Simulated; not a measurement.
Gas-phase reaction R1 → P1, each structure at its B3LYP-D3(BJ)/def2-TZVP stationary point, reached from a drawn start; harmonic modes at that level show minima.
R1, BClH6OSi (SMILES BO[SiH3].Cl) (charge 0, multiplicity 1, Z-matrix in Å and degrees):
```
O
B 1 1.3556
H 2 1.1919 1 117.73
H 2 1.1961 3 122.64 1 -180.00
Si 1 1.6774 2 132.11 3 -179.99
H 5 1.4746 1 107.30 2 -120.46
H 5 1.4746 6 110.76 1 116.82
H 5 1.4778 6 111.12 7 124.04
H 1 1.9233 2 114.11 3 0.04
Cl 9 1.2958 1 172.68 2 179.91
```
P1, BClH6OSi (SMILES BCl.O[SiH3]) (charge 0, multiplicity 1):
```xyz
10

Cl    -1.0167    -1.4093     1.2282
B     -1.3890    -0.6033    -0.3668
H     -1.4996    -1.3424    -1.2903
H     -2.0105     0.4059    -0.2895
Si     1.1601     0.4418    -0.2045
O      0.8663     1.1905     1.2094
H      1.7252     1.4385    -1.1287
H     -0.1396    -0.0008    -0.8986
H      1.9386    -0.8051    -0.1211
H      0.3653     0.6842     1.8618
```

P less R. No zero-point or thermal terms. One arrangement of each flexible species, with no search for the lowest. No counterpoise correction.

Cores are frozen in the correlated methods.

The values were computed with an electronic-structure code (Gaussian basis) for Hartree–Fock, density functionals and correlated methods. Each number belongs to the level named beside it.

Total energies in hartree:

```csv
structure,PBE/def2-TZVPPD,r2SCAN/def2-TZVPPD,CCSD(T)/aug-cc-pV(T+d)Z
R1,-853.026790,-853.389387,-852.401831
P1,-853.017432,-853.379181,-852.384580
```

Q: Work out the reaction energy at each level in meV (1 hartree = 27211.38625 meV), and say how far PBE/def2-TZVPPD lies from CCSD(T)/aug-cc-pV(T+d)Z.

A: 
- PBE/def2-TZVPPD: (-853.017432) − (-853.026790) = 0.009358 hartree = 254.6 meV
- r2SCAN/def2-TZVPPD: (-853.379181) − (-853.389387) = 0.010206 hartree = 277.7 meV
- CCSD(T)/aug-cc-pV(T+d)Z: (-852.384580) − (-852.401831) = 0.017251 hartree = 469.4 meV
PBE/def2-TZVPPD less CCSD(T)/aug-cc-pV(T+d)Z: -214.8 meV. CCSD(T)/aug-cc-pV(T+d)Z is the level counted from, the highest shown, and no exact or measured value.

The program is a first-principles code.
